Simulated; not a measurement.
Input (B2GP-PLYP/def2-TZVPD):

Input:
```yaml
crystal:
  periodic: [false, false, false]
  atoms:
    - {symbol: C, position_ang: [1.38541386, -1.50387745, -0.21269662]}
    - {symbol: Si, position_ang: [-0.02328002, -0.32851365, 0.06006005]}
    - {symbol: C, position_ang: [-1.57195967, -1.12854482, 0.69396553]}
    - {symbol: Cl, position_ang: [0.57518609, 1.11901126, 1.41291735]}
    - {symbol: Cl, position_ang: [-0.45215328, 0.61715370, -1.73032927]}
    - {symbol: H, position_ang: [1.10598240, -2.26523358, -0.94361499]}
    - {symbol: H, position_ang: [2.26307064, -0.97434718, -0.58409609]}
    - {symbol: H, position_ang: [1.65083758, -1.99907062, 0.72342342]}
    - {symbol: H, position_ang: [-2.35958930, -0.38766610, 0.83310426]}
    - {symbol: H, position_ang: [-1.92575953, -1.88046255, -0.01415321]}
    - {symbol: H, position_ang: [-1.38090436, -1.61429959, 1.65288520]}
basis:
  gaussian:
    orbitals: def2-TZVPD
hamiltonian:
  xc: {name: B2GP-PLYP}
magnetization: {spin_polarized: false}
correlation: {electrons: outside_noble_gas}
```

End of the output:

```
integrals: 0.76 GiB planned
1716 factors; integrals over basis functions are off by at most 8.4e-4 eV
mean field: 1.80 GiB planned
mean field evaluation 1: about -35069.8625 eV, gradient 4.6e1 eV
mean field evaluation 2: about -35069.9461 eV, gradient 4.6e1 eV
mean field evaluation 4: about -35074.5876 eV, gradient 2.2e0 eV
mean field evaluation 8: about -35074.6055 eV, gradient 1.6e-1 eV
mean field evaluation 16: about -35074.6056 eV, gradient 4.5e-5 eV
mean field -35074.60561040 eV, -1288.9679817607 hartree, gradient 7.6e-6 eV, S^2 0.000000; 0 other end points of the search recorded, 0 dependent functions left out
17 core orbitals not correlated
reference -35074.60576806 eV, -1288.9679875544 hartree; 16, 16 occupied and 230, 230 virtual orbitals, 1716 factors
second order -26.23549509 eV of doubles, -0.00000000 eV of singles
Total energy: -35084.05054629 eV, -1289.3150767525 hartree
```
